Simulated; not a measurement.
C$_{2}$H$_{7}$FSn (`[CH3][SnH2][CH2]F`). Charge 0, multiplicity 1. Sn: def2 effective core potential.

```xyz
11

C    -1.753    0.355    0.003
Sn    0.022   -0.723   -0.502
C     1.717    0.306    0.382
F     1.460    0.547    1.727
H    -2.636   -0.185   -0.338
H    -1.804    0.478    1.084
H    -1.737    1.340   -0.466
H    -0.040   -2.319    0.111
H     0.251   -0.779   -2.200
H     1.888    1.268   -0.110
H     2.631   -0.289    0.309
```

(1) What are the harmonic wavenumbers in cm⁻¹ at PBE0-D4/def2-TZVP (finite differences of forces, unscaled)? (Best estimate.)

(2) Is this a minimum?

(3) Give the ideal-gas thermochemistry at 298.15 K and 1 bar (rigid rotor, harmonic oscillator; point group C1, symmetry number 1).

Answers

(1) Computed: 45, 82, 116, 213, 347, 470, 529, 552, 584, 715, 747, 786, 794, 1049, 1227, 1247, 1278, 1454, 1455, 1469, 1918, 1931, 3054, 3070, 3116, 3165, 3168.

(2) Yes, all 27 modes are real.

(3) Zero-point energy 206.8 kJ/mol; H(298) − E = 228.5 kJ/mol; entropy 363.6 J/(mol·K), of which translation 172.8, rotation 112.3, vibration 78.5; G(298) − E = 120.1 kJ/mol. Modes under 100 cm⁻¹ are hindered rotations or soft bends, so the harmonic entropy is rough.

Wall-clock times of runs on this molecule (11 atoms): PBE0-D4/def2-TZVP relaxation, 16 s; PBE0-D4/def2-TZVP vibrational analysis, 79 s. They ran on 4 threads of Intel Xeon Platinum 8581C. The hosts were shared, and the program was a development build.
